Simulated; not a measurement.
C2H7AlClN at its PBE0-D4/def2-TZVP geometry, where that method's forces vanish. Charge 0, multiplicity 1. The bonds changed during the relaxation, so this is another structure than the one it started from.

```json
{"atom": "N1", "x (Å)": "-0.822", "y (Å)": "0.527", "z (Å)": "-1.207"}
{"atom": "C2", "x (Å)": "0.684", "y (Å)": "0.307", "z (Å)": "-1.327"}
{"atom": "Al3", "x (Å)": "-0.051", "y (Å)": "-0.811", "z (Å)": "0.081"}
{"atom": "C4", "x (Å)": "0.041", "y (Å)": "-0.139", "z (Å)": "1.932"}
{"atom": "Cl5", "x (Å)": "1.514", "y (Å)": "-1.013", "z (Å)": "2.529"}
{"atom": "H6", "x (Å)": "-1.337", "y (Å)": "0.229", "z (Å)": "-2.024"}
{"atom": "H7", "x (Å)": "-1.081", "y (Å)": "1.480", "z (Å)": "-0.990"}
{"atom": "H8", "x (Å)": "0.946", "y (Å)": "-0.044", "z (Å)": "-2.322"}
{"atom": "H9", "x (Å)": "1.216", "y (Å)": "1.229", "z (Å)": "-1.105"}
{"atom": "H10", "x (Å)": "-0.583", "y (Å)": "-2.269", "z (Å)": "-0.233"}
{"atom": "H11", "x (Å)": "0.244", "y (Å)": "0.924", "z (Å)": "2.062"}
{"atom": "H12", "x (Å)": "-0.771", "y (Å)": "-0.421", "z (Å)": "2.603"}
```

Q: For each bond, give half the difference of the two atoms' forces along it (eV/Å; positive pushes the atoms apart) under PBE-D4, r2SCAN-D4, B3LYP-D4, ωB97M-V in def2-TZVPP. (Estimate.)

A: Computed: 
```tsv
bond	length (Å)	PBE-D4	r2SCAN-D4	B3LYP-D4	ωB97M-V
N1–C2	1.527	0.12	0.29	0.34	0.27
N1–Al3	2.011	0.05	0.02	0.13	0.13
N1–H6	1.011	0.19	-0.02	-0.07	-0.09
N1–H7	1.011	0.20	-0.02	-0.07	-0.09
C2–Al3	1.943	0.13	0.07	0.16	0.12
C2–H8	1.087	0.07	-0.07	-0.11	-0.10
C2–H9	1.088	0.08	-0.06	-0.11	-0.10
Al3–C4	1.971	-0.09	-0.04	0.02	0.03
Al3–H10	1.584	-0.01	-0.03	-0.14	-0.15
C4–Cl5	1.814	0.23	0.29	0.43	0.18
C4–H11	1.090	0.12	-0.03	-0.10	-0.09
C4–H12	1.090	0.11	-0.04	-0.11	-0.10
```

B3LYP here is the variant with VWN-RPA as its local correlation; programs differ in this.

Wall-clock times of runs on this molecule (12 atoms): PBE-D4/def2-TZVPP single point, 2.5 s; PBE0-D4/def2-TZVPP single point, 3 s; B3LYP-D4/def2-TZVPP single point, 4.7 s; B97M-V/def2-TZVPP single point, 8.5 s; PBE0-D4/def2-TZVP relaxation, 33 s; PBE0-D4/def2-TZVP vibrational analysis, 2.5 min. They ran on 4 threads of Arm Neoverse V2. The hosts were shared, so the times are rough. The program was a development build.
